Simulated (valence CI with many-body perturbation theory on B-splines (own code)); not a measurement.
## E1 line list for U3+

Calculated by relativistic CI+MBPT: three valence electrons over a frozen Dirac-Fock core [Rn], a basis of 8 s, 8 p, 9 d, 9 f, 6 g, 3 h, 2 i functions for each j, with the one-electron correlation potential Σ1, the two-electron term Σ2, the three-electron term Σ3, Breit, model QED; the open f shell's mean field enters the energy denominators; selected CI, second order for the rest, scaled by the run's own slope (own B-spline code, finite nucleus).

Against measured spectra of neutral and singly charged lanthanides and actinides this method errs by a few hundred cm⁻¹ within a configuration and by up to about 5,000 between configurations. No measured levels were compared; by estimate terms of the open shell hold to a few per cent of their energy, and close levels can change places. Core correlation moves these levels by up to 37000 cm⁻¹, and in measured spectra 5 to 20 % of such shifts remained as error; rates that hang on mixing are uncertain with them.

Lines 1 to 50 of 175 in falling wavelength, among levels below 5.619 eV, chosen from the strongest by gf and those to the six lowest levels. Wavelengths and rates use the calculated energies, so an error of 2000 cm⁻¹ moves a line at 7066 Å by 14 % and its rate by three times that or more. Electric multipoles are in the length gauge, E1 and E2 with the static RPA response of the core. Weak lines are less certain than strong ones. Lines between different terms over intervals too small for the method are left out, as are lines whose strength nearly cancels. Where a level lies close to another of its J and parity, the split of strength between their lines is uncertain. The highest levels of a list are the least certain.

Names give the largest LS component (configuration and term), which can be under half, so a name can repeat, a term be missing and a line seem to break the LS rules; names also repeat where a configuration has a term twice. Letters in brackets count levels of one name in rising energy.

```tsv
λ vac (Å)	Upper	Lower	A (s⁻¹)	S (a.u.)
7066	5f2.6d 2G_7/2	5f3 2F°_5/2	3.38e+04	4.71e-02
5890	5f2.6d 2I_13/2	5f3 2I°_13/2	7.05e+04	9.96e-02
5675	5f2.6d 2H_9/2	5f3 2G°_7/2 [a]	4.66e+04	4.20e-02
5603	5f2.6d 2F_5/2	5f3 2D°_3/2 [b]	1.00e+05	5.23e-02
5238	5f2.6d 4I_9/2	5f3 4F°_7/2	6.18e+04	4.38e-02
5177	5f2.6d 4G_5/2 [a]	5f3 4G°_5/2	1.40e+05	5.77e-02
5128	5f2.6d 2P_1/2	5f3 2D°_3/2 [a]	4.34e+05	5.77e-02
5115	5f2.6d 4G_5/2 [c]	5f3 4D°_3/2	1.92e+05	7.60e-02
5105	5f2.6d 2H_11/2	5f3 2H°_11/2 [a]	3.95e+05	3.11e-01
4963	5f2.6d 2H_9/2	5f3 4F°_9/2	1.02e+05	6.14e-02
4931	5f2.6d 4K_11/2	5f3 2H°_9/2 [a]	4.35e+04	3.09e-02
4931	5f2.6d 2I_13/2	5f3 2I°_11/2	3.54e+04	2.94e-02
4906	5f2.6d 4I_11/2	5f3 2K°_13/2	5.55e+04	3.88e-02
4891	5f2.6d 2H_11/2	5f3 4F°_9/2	5.39e+04	3.74e-02
4867	5f2.6d 4H_11/2	5f3 2I°_11/2	2.60e+05	1.77e-01
4817	5f2.6d 2G_7/2	5f3 2D°_5/2 [a]	1.27e+05	5.60e-02
4727	5f2.6d 4G_5/2 [c]	5f3 4D°_5/2	3.73e+05	1.17e-01
4705	5f2.6d 4G_5/2 [a]	5f3 4F°_5/2	7.64e+03	2.36e-03
4703	5f2.6d 4H_9/2 [a]	5f3 2G°_7/2 [a]	8.84e+04	4.54e-02
4684	5f2.6d 2F_7/2	5f3 2G°_9/2 [a]	8.82e+04	3.58e-02
4682	5f2.6d 4D_3/2	5f3 2D°_5/2 [a]	2.90e+05	5.87e-02
4680	5f2.6d 4I_9/2	5f3 2H°_9/2 [a]	3.70e+05	1.87e-01
4670	5f2.6d 2F_5/2	5f3 4D°_3/2	3.97e+05	1.20e-01
4649	5f2.6d 4I_13/2	5f3 2K°_15/2	1.22e+05	8.47e-02
4592	5f2.6d 4H_7/2 [a]	5f3 4G°_5/2	6.08e+05	2.32e-01
4583	5f2.6d 4K_11/2	5f3 4I°_13/2	2.56e+03	1.46e-03
4577	5f2.6d 4G_5/2 [b]	5f3 2D°_3/2 [a]	7.35e+05	2.09e-01
4452	5f2.6d 4G_7/2 [a]	5f3 4G°_7/2	1.39e+05	4.83e-02
4444	5f2.6d 2F_7/2	5f3 2D°_5/2 [a]	1.34e+06	4.65e-01
4425	5f2.6d 2G_7/2	5f3 4D°_5/2	2.08e+06	7.11e-01
4416	5f2.6d 4G_9/2 [a]	5f3 4G°_9/2	1.02e+05	4.32e-02
4409	5f2.6d 4G_7/2 [b]	5f3 2D°_5/2 [a]	3.55e+05	1.20e-01
4344	5f2.6d 2F_5/2	5f3 4D°_5/2	3.50e+05	8.50e-02
4311	5f2.6d 4D_3/2	5f3 4D°_5/2	6.17e+05	9.76e-02
4301	5f2.6d 4G_9/2 [a]	5f3 2G°_7/2 [a]	1.37e+05	5.37e-02
4242	5f2.6d 4F_3/2	5f3 2P°_1/2	9.86e+05	1.49e-01
4233	5f2.6d 2H_9/2	5f3 4F°_7/2	7.77e+05	2.91e-01
4216	5f2.6d 4H_7/2 [a]	5f3 4F°_5/2	6.53e+05	1.93e-01
4147	5f2.6d 2I_11/2	5f3 4G°_9/2	7.47e+04	3.15e-02
4109	5f2.6d 2F_7/2	5f3 4D°_5/2	1.85e+05	5.08e-02
4099	5f2.6d 4H_7/2 [a]	5f3 2H°_9/2 [a]	1.93e+03	5.26e-04
4096	5f2.6d 4P_1/2	5f3 2P°_1/2	5.09e+05	3.46e-02
4087	5f2.6d 4G_5/2 [a]	5f3 4F°_3/2	2.93e+06	5.92e-01
4079	5f2.6d 4G_7/2 [b]	5f3 4D°_5/2	3.16e+05	8.46e-02
4056	5f2.6d 4G_7/2 [a]	5f3 4G°_5/2	2.59e+05	6.83e-02
4054	5f2.6d 4I_13/2	5f3 2K°_13/2	8.98e+04	4.13e-02
4049	5f2.6d 4F_3/2	5f3 2D°_3/2 [a]	3.09e+05	4.05e-02
4045	5f2.6d 4D_3/2	5f3 2P°_1/2	2.90e+06	3.79e-01
4043	5f2.6d 4H_9/2 [a]	5f3 4G°_7/2	1.53e+06	4.99e-01
4029	5f2.6d 4G_9/2 [b]	5f3 4G°_9/2	1.03e+06	3.32e-01
```

Cost: the calculation behind this took 5.5 min of wall time on one thread of Intel Xeon at 2.3 GHz. The host was shared with other jobs, which can slow a run.
